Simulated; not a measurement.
Rg, 111 electrons, occupied as [Rn] 5f14 6d10 7s1 (a chosen configuration; the ground configuration is not known). Calculated with a radial shooting solver on a logarithmic mesh with Libxc functionals: scalar-relativistic Kohn-Sham, PBE, spin-polarised, spherical densities, point nucleus; open shells are filled with parallel spins first (spin-orbit coupling, left out, can overturn this in heavy ions).

Local quantities along the radius. ELF = 1/(1 + alpha^2) is the electron localisation function; alpha = (tau - tau_W)/tau_unif compares the Pauli kinetic energy density with that of the uniform gas (summed over spins). tau is taken from the large components.

r (bohr)     ELF     alpha
0.0004509  1.000  0.009400
0.0005292  1.000   0.01047
0.000616   1.000   0.01166
0.0007229  1.000   0.01315
0.0008416  1.000   0.01484
0.0009876  1.000   0.01702
0.00115    1.000   0.01957
0.001349   0.999   0.02294
0.001571   0.999   0.02702
0.001843   0.999   0.03261
0.002146   0.998   0.03967
0.002518   0.998   0.04977
0.002932   0.996   0.06311
0.00344    0.993   0.08318
0.004005   0.988    0.1111
0.0047     0.976    0.1555
0.005471   0.954    0.2203
0.006421   0.903    0.3269
0.007475   0.811    0.4834
0.008772   0.655    0.7256
0.01021    0.490     1.021
0.01198    0.367     1.312
0.01395    0.331     1.421
0.01637    0.380     1.278
0.01906    0.495     1.010
0.02237    0.635    0.7575
0.02604    0.727    0.6128
0.03056    0.756    0.5679
0.03557    0.713    0.6350
0.04174    0.579    0.8527
0.0486     0.418     1.179
0.05703    0.347     1.371
0.06639    0.424     1.166
0.07791    0.590    0.8344
0.0907     0.688    0.6731
0.1064     0.662    0.7138
0.1239     0.504    0.9927
0.1454     0.345     1.378
0.1693     0.395     1.236
0.1986     0.596    0.8238
0.2313     0.700    0.6540
0.2714     0.649    0.7350
0.3159     0.441     1.126
0.3708     0.291     1.562
0.4316     0.425     1.162
0.5065     0.624    0.7767
0.5897     0.640    0.7498
0.692      0.546    0.9116
0.8056     0.454     1.097
0.9453     0.445     1.117
1.101      0.505    0.9910
1.291      0.552    0.9013
1.503      0.542    0.9184
1.764      0.497     1.007
2.054      0.445     1.117
2.41       0.385     1.264
2.806      0.312     1.486
3.293      0.214     1.917
3.834      0.120     2.704
4.499      0.049     4.384
5.237      0.016     7.890
6.146      0.003     17.16
7.155      0.001     42.69
8.396      0.000     136.0

On this mesh the ELF has minima near r = 0.014, 0.057, 0.15, 0.37, 0.95 bohr, which separate the shells, and maxima near 0.031 (0.76), 0.091 (0.69), 0.23 (0.70), 0.59 (0.64), 1.3 (0.55).

Run time: the run behind this took 0.4 s on one thread (processor not recorded).
